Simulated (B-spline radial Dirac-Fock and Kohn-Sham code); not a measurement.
## Ionisation of each subshell: U⁴⁴⁺

System: the U⁴⁴⁺ ion in the configuration 1s2 2s2 2p6 3s2 3p6 3d10 4s2 4p6 4d10 4f2; nuclear rms radius 5.8571 fm (A = 238).

Input file task.json (cfg lists n, l and occupation; rrms is the nuclear radius in fm):

```json
{"items": [{
  "Z": 92,
  "q": 44,
  "cfg": [[1, 0, 2], [2, 0, 2], [2, 1, 6], [3, 0, 2], [3, 1, 6], [3, 2, 10], [4, 0, 2], [4, 1, 6], [4, 2, 10], [4, 3, 2]],
  "A": 238,
  "rrms": 5.8571,
  "do": ["binding"]
}]}
```

Run with: `python xray_run.py task.json out`

The computed values come from a radial atomic solver: relaxed Dirac-Fock hole states (ΔSCF) with Breit and QED corrections and a finite nucleus. No correlation. Energies are counted from the vacuum level.

All terms are in eV, carry their sign (relaxation lowers the binding energy) and add up to the binding energy; ⟨r⟩ is the mean radius of the orbital in the initial state.

```csv
subshell,−ε (Koopmans),relaxation,Breit,self-energy,vacuum polarisation,binding energy,⟨r⟩ (bohr)
K (1s),118372.9,-76.20,-480.64,-341.32,85.16,117559.9,0.014
L1 (2s),23867.4,-34.89,-60.72,-55.79,13.41,23729.4,0.057
L2 (2p1/2),23057.6,-40.58,-99.79,-4.89,1.57,22913.8,0.046
L3 (2p3/2),19226.5,-34.67,-53.98,-5.14,-0.39,19132.3,0.056
M1 (3s),7524.2,-11.64,-12.79,-13.30,3.18,7489.6,0.146
M2 (3p1/2),7159.9,-12.89,-20.96,-1.53,0.42,7125.0,0.137
M3 (3p3/2),6255.6,-10.68,-10.91,-1.42,-0.12,?,0.155
M4 (3d3/2),5686.6,-13.36,-9.39,0.81,-0.13,5664.6,0.134
M5 (3d5/2),5504.5,-12.56,-6.40,0.34,-0.12,5485.8,0.139
N1 (4s),3197.8,-2.15,-3.80,-4.03,0.97,3188.8,0.304
N2 (4p1/2),3031.5,-2.31,-6.09,-0.45,0.13,3022.8,0.300
N3 (4p3/2),2757.2,-1.83,-3.06,-0.43,-0.04,2751.8,0.328
N4 (4d3/2),2492.8,-2.08,-2.49,0.22,-0.04,2488.5,0.318
N5 (4d5/2),2438.8,-1.89,-1.62,0.09,-0.04,2435.4,0.326
"N6,7 (4f)",2131.9,-2.33,-0.38,0.18,-0.03,2129.4,0.302
```

Question: Which binding energy belongs in the row of M3 (3p3/2)?

Answer: 6232.4 eV, the sum of the terms in that row (to rounding).

For the deepest level, K (1s), the Breit terms make up -0.409 % of the binding energy, QED -0.218 % and orbital relaxation -0.065 %.

Spin-orbit splittings: 2p 3781.5 eV, 3p 892.5 eV, 3d 178.8 eV, 4p 271.0 eV, 4d 53.08 eV.

Going to the tabulated ground configuration of the next ion removes an electron from N6,7 (4f), computed at 2129.4 eV. NIST lists 2140 ± 110 eV as the ionisation energy of this species (theoretical), +10.61 eV from the computed value, within the stated uncertainty.
